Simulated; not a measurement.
Calculated with an electronic-structure code (gas phase, PBE0-D4/def2-TZVP geometries, no zero-point term in ΔE). CCSD(T)/CBS is the MP2 limit (def2-TZVPP, def2-QZVPP) plus CCSD(T) − MP2 in def2-TZVPP, frozen cores. Functionals use def2-TZVPP. B3LYP here is the variant with VWN-RPA as its local correlation; programs differ in this. HSE06 is defined as in plane-wave codes. One conformer a species, not always the lowest.

Reaction (formal exchange of groups at a B–C bond): `O=CB[SiH3]` + `CC(C)(O)F` → `OB[SiH3]` + `CC(C)(F)C=O`

`O=CB[SiH3]`:

```xyz
9

O     1.023    1.757   -0.728
C     1.029    0.640   -1.227
B    -0.334    0.175   -0.701
Si   -0.525   -0.642    1.126
H     1.868    0.281   -1.847
H    -1.284    0.444   -1.374
H    -0.978   -2.051    0.930
H     0.755   -0.665    1.883
H    -1.555    0.060    1.938
```

`CC(C)(O)F`:

Z-matrix (Å, degrees):
```
C
C 1 1.513
H 1 1.091 2 110.1
H 1 1.090 2 110.6 3 120.6
H 1 1.093 2 109.9 3 -120.0
C 2 1.507 1 114.3 3 -62.1
O 2 1.382 1 112.4 3 61.2
F 2 1.400 1 106.4 3 179.4
H 6 1.090 2 109.2 1 -179.0
H 6 1.090 2 110.1 1 -59.1
H 6 1.090 2 110.1 1 61.5
H 7 0.962 2 108.6 1 48.2
```

`OB[SiH3]`:

Z-matrix (Å, degrees):
```
Si
B 1 2.027
H 1 1.492 2 109.6
H 1 1.488 2 113.7 3 -121.5
H 1 1.492 2 109.6 3 117.0
O 2 1.350 1 119.4 3 121.3
H 2 1.206 1 121.4 3 -58.6
H 6 0.962 2 113.7 1 -180.0
```

`CC(C)(F)C=O`:

```xyz
13

C     0.297    1.136   -0.771
C    -0.339   -0.078   -0.130
C    -0.253   -0.070    1.381
F    -1.685   -0.114   -0.494
C     0.286   -1.348   -0.684
O     1.440   -1.631   -0.536
H     1.368    1.141   -0.563
H    -0.153    2.045   -0.369
H     0.151    1.121   -1.852
H     0.792   -0.126    1.688
H    -0.786   -0.926    1.800
H    -0.697    0.846    1.772
H    -0.420   -1.998   -1.243
```

(1) Is it downhill or uphill in electronic energy at CCSD(T)/CBS, and by how much? (An estimate is asked.)

(2) What do these levels give: CAM-B3LYP-D4, revPBE, PBE0, B3LYP, HSE06, CCSD/def2-TZVPP? (Best estimate.)

Largest T1 diagnostic among the species: 0.021, so the coupled-cluster value is less sure than usual.

## Answers

(1) The program gave: Downhill: ΔE = -166.3 kJ/mol.

(2) Computed: CAM-B3LYP-D4 -168.3, revPBE -147.7, PBE0 -159.3, B3LYP -162.9, HSE06 -159.0, CCSD/def2-TZVPP -171.3 kJ/mol.

From PBE to PBE0 (25 % exact exchange), in def2-TZVPP and without D4, ΔE moves by −10.8 kJ/mol. In def2-TZVPP, CCSD(T) changes the Hartree–Fock value by +13.2 kJ/mol (the triples alone add +4.0 kJ/mol) and MP2 changes it by +8.4 kJ/mol. At CCSD(T), def2-SVP lies −9.0 kJ/mol from the extrapolated value and def2-TZVPP −1.0 kJ/mol.

Wall-clock times of runs on species here (8 to 13 atoms): PBE0-D4/def2-TZVPP single point (4 runs), 1.9 to 3.3 s each; CAM-B3LYP-D4/def2-TZVPP single point (4 runs), 2.4 to 3.7 s each; CCSD(T)/def2-SVP single point (4 runs), 1.1 to 10 s each; MP2/def2-QZVPP single point (4 runs), 11 to 35 s each; CCSD(T)/def2-TZVPP single point (4 runs), 23 s to 4.9 min each; PBE0-D4/def2-TZVP vibrational analysis (4 runs), 57 s to 3.3 min each. They ran on 2 to 4 threads of Arm Neoverse V1 or virtual AMD Turin. The hosts were shared, and the program was a development build.
